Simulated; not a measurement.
`BC[SiH2]F` and `F[SiH2][CH2][AlH2]` differ in one element.

PBE0-D4/def2-TZVP geometries, multiplicity 1. Each molecule was computed in one conformer, which needn't be the lowest.

| property | `BC[SiH2]F` |
| --- | --- |
| size of the dipole moment (ωB97M-V/def2-TZVPP) / D | 0.72 |
| HOMO–LUMO gap (ωB97M-V/def2-TZVPP) / eV | 11.73 |
| HOMO energy (ωB97M-V/def2-TZVPP) / eV | -11.51 |
| HOMO energy (B3LYP/def2-TZVPP) / eV | -9.04 |
| HOMO–LUMO gap (PBE/def2-TZVPP) / eV | 5.19 |
| size of the dipole moment (PBE/def2-TZVPP) / D | 0.58 |

Task: What does the change do to each property? (Best estimate.)

Result: Computed: 
```json
{"property": "size of the dipole moment (ωB97M-V/def2-TZVPP) / D", "`F[SiH2][CH2][AlH2]`": "1.43", "shift": "0.71"}
{"property": "HOMO–LUMO gap (ωB97M-V/def2-TZVPP) / eV", "`F[SiH2][CH2][AlH2]`": "10.57", "shift": "-1.16"}
{"property": "HOMO energy (ωB97M-V/def2-TZVPP) / eV", "`F[SiH2][CH2][AlH2]`": "-10.69", "shift": "0.82"}
{"property": "HOMO energy (B3LYP/def2-TZVPP) / eV", "`F[SiH2][CH2][AlH2]`": "-8.26", "shift": "0.78"}
{"property": "HOMO–LUMO gap (PBE/def2-TZVPP) / eV", "`F[SiH2][CH2][AlH2]`": "4.72", "shift": "-0.47"}
{"property": "size of the dipole moment (PBE/def2-TZVPP) / D", "`F[SiH2][CH2][AlH2]`": "1.36", "shift": "0.78"}
```

With PBE0 the HOMO rises by 0.78 eV and the LUMO falls by 0.05 eV, so the gap narrows by about 0.83 eV. PBE moves the HOMO by 0.62 eV and ωB97M-V by 0.82 eV. Dipoles are sizes alone; their direction can turn.

B3LYP here is the variant with VWN-RPA as its local correlation; programs differ in this.

Positive LUMOs are unbound, so they and the gaps depend on the basis.

Wall-clock times of runs on species here (10 atoms): PBE0-D4/def2-TZVPP single point (2 runs), 3 to 4.3 s each; B97M-V/def2-TZVPP single point (2 runs), 11 to 13 s each; wB97M-V/def2-TZVPP single point (2 runs), 13 to 18 s each; PBE0-D4/def2-TZVP relaxation (2 runs), 22 to 46 s each; PBE0-D4/def2-TZVP vibrational analysis (2 runs), 1.7 to 2.9 min each. They ran on 2 threads of Arm Neoverse V1 or Arm Neoverse V2. The hosts were shared with other jobs. The program was a development build.
